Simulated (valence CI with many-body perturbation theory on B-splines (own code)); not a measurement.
Lv34+: M1 decay

Computed by valence CI with perturbative core correlation (CI+MBPT): four valence electrons over a frozen Dirac-Fock core [Xe] 4f14 5d10, radial functions for each j: 7 s, 7 p, 7 d, 7 f, 4 g, 2 h, with the one-electron correlation potential Σ1, the two-electron term Σ2, the three-electron term Σ3, Breit, model QED; selected CI, second order for the rest, scaled by the run's own slope (own B-spline code, finite nucleus).

No measured spectrum was set against this ion. As an estimate, large intervals hold to a few tenths of a per cent, small ones and those within an open d or f shell to about a per cent. The start configuration was taken from a lighter ion of the sequence.

Lines 51 to 100 of 120 in falling wavelength, among levels below 489720 cm⁻¹, chosen from the decays that carry over 1 % of a level's rate. Wavelengths and rates use the calculated energies. S is in atomic units (e²a₀⁴ for E2 and M2, e²a₀⁶ for E3), for M1 in squared Bohr magnetons. Weak lines are less certain than strong ones. Lines between different terms over intervals too small for the method are left out, as are lines whose strength nearly cancels.

Levels are named by their leading jj configuration (3d3/2^4 stands for four electrons in 3d with j = 3/2), which in mixed levels can hold well under half, so a name can repeat and another be missing. Letters in brackets count levels of one name in rising energy.

| λ vac (nm) | Upper | Lower | Type | A (s⁻¹) | S (a.u.) |
| --- | --- | --- | --- | --- | --- |
| 131.2 | (5f5/2^2 5f7/2^2) J=3 [a] | (5f5/2^3 5f7/2) J=2 [b] | M1 | 1.18e+03 | 6.91e-01 |
| 130.2 | (5f5/2^2 5f7/2^2) J=8 [a] | (5f5/2^3 5f7/2) J=8 | M1 | 8.70e+03 | 1.21e+01 |
| 130.0 | (5f5/2^3 5f7/2) J=3 [a] | (5f5/2^4) J=2 | M1 | 5.31e+02 | 3.03e-01 |
| 128.8 | (5f5/2^2 5f7/2^2) J=4 [b] | (5f5/2^3 5f7/2) J=5 [b] | M1 | 1.02e+03 | 7.30e-01 |
| 128.6 | (5f5/2^3 5f7/2) J=2 [a] | (5f5/2^4) J=2 | M1 | 6.39e+03 | 2.52e+00 |
| 128.1 | (5f5/2^2 5f7/2^2) J=4 [a] | (5f5/2^3 5f7/2) J=3 [b] | M1 | 3.30e+02 | 2.31e-01 |
| 128.0 | (5f5/2^2 5f7/2^2) J=7 [a] | (5f5/2^3 5f7/2) J=6 [a] | M1 | 9.16e+03 | 1.07e+01 |
| 126.1 | (5f5/2^3 5f7/2) J=6 [b] | (5f5/2^3 5f7/2) J=5 [a] | M1 | 4.94e+02 | 4.77e-01 |
| 125.3 | (5f5/2^2 5f7/2^2) J=8 [a] | (5f5/2^3 5f7/2) J=7 | M1 | 4.22e+03 | 5.24e+00 |
| 124.5 | (5f5/2^3 5f7/2) J=3 [b] | (5f5/2^4) J=2 | M1 | 1.43e+04 | 7.17e+00 |
| 123.9 | (5f5/2^2 5f7/2^2) J=1 [a] | (5f5/2^3 5f7/2) J=2 [b] | M1 | 7.40e+03 | 1.56e+00 |
| 122.9 | (5f5/2^2 5f7/2^2) J=2 [a] | (5f5/2^3 5f7/2) J=3 [b] | M1 | 5.24e+03 | 1.80e+00 |
| 122.7 | (5f5/2^2 5f7/2^2) J=4 [a] | (5f5/2^3 5f7/2) J=3 [a] | M1 | 6.53e+03 | 4.03e+00 |
| 121.9 | (5f5/2^2 5f7/2^2) J=5 [b] | (5f5/2^3 5f7/2) J=5 [b] | M1 | 5.28e+03 | 3.90e+00 |
| 121.7 | (5f5/2^2 5f7/2^2) J=2 [b] | (5f5/2^3 5f7/2) J=2 [b] | M1 | 1.11e+04 | 3.72e+00 |
| 120.2 | (5f5/2^2 5f7/2^2) J=3 [a] | (5f5/2^3 5f7/2) J=3 [b] | M1 | 6.24e+02 | 2.81e-01 |
| 119.9 | (5f5/2^2 5f7/2^2) J=6 [b] | (5f5/2^3 5f7/2) J=5 [b] | M1 | 3.88e+03 | 3.22e+00 |
| 117.9 | (5f5/2^2 5f7/2^2) J=2 [a] | (5f5/2^3 5f7/2) J=3 [a] | M1 | 3.74e+03 | 1.14e+00 |
| 116.7 | (5f5/2^2 5f7/2^2) J=4 [c] | (5f5/2^3 5f7/2) J=5 [b] | M1 | 3.44e+02 | 1.82e-01 |
| 116.6 | (5f5/2^2 5f7/2^2) J=3 [a] | (5f5/2^3 5f7/2) J=2 [a] | M1 | 1.22e+04 | 5.02e+00 |
| 115.5 | (5f5/2^2 5f7/2^2) J=3 [a] | (5f5/2^3 5f7/2) J=3 [a] | M1 | 6.46e+03 | 2.58e+00 |
| 115.4 | (5f5/2^2 5f7/2^2) J=5 [a] | (5f5/2^3 5f7/2) J=6 [a] | M1 | 6.65e+02 | 4.16e-01 |
| 114.8 | (5f5/2^3 5f7/2) J=4 [a] | (5f5/2^4) J=4 | M1 | 1.17e+04 | 5.90e+00 |
| 114.5 | (5f5/2^3 5f7/2) J=2 [b] | (5f5/2^4) J=2 | M1 | 2.41e+03 | 6.70e-01 |
| 114.2 | (5f5/2^3 5f7/2) J=5 [c] | (5f5/2^3 5f7/2) J=5 [a] | M1 | 1.93e+02 | 1.17e-01 |
| 113.7 | (5f5/2^2 5f7/2^2) J=6 [a] | (5f5/2^3 5f7/2) J=5 [a] | M1 | 2.54e+04 | 1.80e+01 |
| 112.1 | (5f5/2^2 5f7/2^2) J=2 [b] | (5f5/2^3 5f7/2) J=3 [b] | M1 | 1.81e+03 | 4.72e-01 |
| 109.7 | (5f5/2^2 5f7/2^2) J=2 [c] | (5f5/2^3 5f7/2) J=2 [b] | M1 | 1.71e+03 | 4.19e-01 |
| 109.0 | (5f5/2^2 5f7/2^2) J=2 [b] | (5f5/2^3 5f7/2) J=2 [a] | M1 | 5.65e+03 | 1.36e+00 |
| 108.5 | (5f5/2^2 5f7/2^2) J=9 | (5f5/2^3 5f7/2) J=8 | M1 | 1.00e+04 | 9.01e+00 |
| 108.3 | (5f5/2^2 5f7/2^2) J=2 [a] | (5f5/2^3 5f7/2) J=1 [a] | M1 | 1.46e+04 | 3.45e+00 |
| 107.5 | (5f5/2^2 5f7/2^2) J=4 [a] | (5f5/2^3 5f7/2) J=4 [a] | M1 | 1.65e+04 | 6.82e+00 |
| 106.7 | (5f5/2^2 5f7/2^2) J=4 [b] | (5f5/2^3 5f7/2) J=3 [b] | M1 | 6.18e+03 | 2.51e+00 |
| 105.2 | (5f5/2^2 5f7/2^2) J=5 [a] | (5f5/2^3 5f7/2) J=4 [a] | M1 | 1.34e+04 | 6.38e+00 |
| 104.3 | (5f5/2^2 5f7/2^2) J=3 [b] | (5f5/2^3 5f7/2) J=2 [b] | M1 | 1.88e+03 | 5.54e-01 |
| 103.0 | (5f5/2^2 5f7/2^2) J=4 [b] | (5f5/2^3 5f7/2) J=3 [a] | M1 | 3.42e+03 | 1.25e+00 |
| 102.9 | (5f5/2^2 5f7/2^2) J=8 [b] | (5f5/2^3 5f7/2) J=7 | M1 | 4.98e+03 | 3.42e+00 |
| 101.9 | (5f5/2^2 5f7/2^2) J=2 [c] | (5f5/2^3 5f7/2) J=3 [b] | M1 | 3.87e+03 | 7.59e-01 |
| 101.8 | (5f5/2^2 5f7/2^2) J=3 [a] | (5f5/2^3 5f7/2) J=4 [a] | M1 | 8.20e+02 | 2.25e-01 |
| 101.4 | (5f5/2^2 5f7/2^2) J=1 [a] | (5f5/2^3 5f7/2) J=1 [a] | M1 | 7.99e+03 | 9.25e-01 |
| 101.3 | (5f5/2^3 5f7/2) J=3 [a] | (5f5/2^4) J=4 | M1 | 4.22e+03 | 1.14e+00 |
| 99.32 | (5f5/2^2 5f7/2^2) J=2 [c] | (5f5/2^3 5f7/2) J=2 [a] | M1 | 6.50e+03 | 1.18e+00 |
| 98.49 | (5f5/2^2 5f7/2^2) J=2 [c] | (5f5/2^3 5f7/2) J=3 [a] | M1 | 6.84e+03 | 1.21e+00 |
| 98.32 | (5f5/2^2 5f7/2^2) J=4 [c] | (5f5/2^3 5f7/2) J=3 [b] | M1 | 1.49e+04 | 4.74e+00 |
| 98.25 | (5f5/2^2 5f7/2^2) J=6 [b] | (5f5/2^3 5f7/2) J=7 | M1 | 2.41e+02 | 1.10e-01 |
| 97.92 | (5f5/2^3 5f7/2) J=3 [b] | (5f5/2^4) J=4 | M1 | 7.56e+02 | 1.84e-01 |
| 97.17 | (5f5/2^2 5f7/2^2) J=3 [b] | (5f5/2^3 5f7/2) J=3 [b] | M1 | 1.69e+03 | 4.03e-01 |
| 95.54 | (5f5/2^2 5f7/2^2) J=5 [b] | (5f5/2^3 5f7/2) J=6 [a] | M1 | 3.98e+03 | 1.42e+00 |
| 95.14 | (5f5/2^2 5f7/2^2) J=4 [c] | (5f5/2^3 5f7/2) J=3 [a] | M1 | 1.25e+03 | 3.60e-01 |
| 94.82 | (5f5/2^2 5f7/2^2) J=3 [b] | (5f5/2^3 5f7/2) J=2 [a] | M1 | 2.01e+03 | 4.44e-01 |

Time and hardware: the calculation behind this took 3.5 min (wall time) on one thread of Intel Xeon at 2.3 GHz. The host was shared with other jobs, which can slow a run.
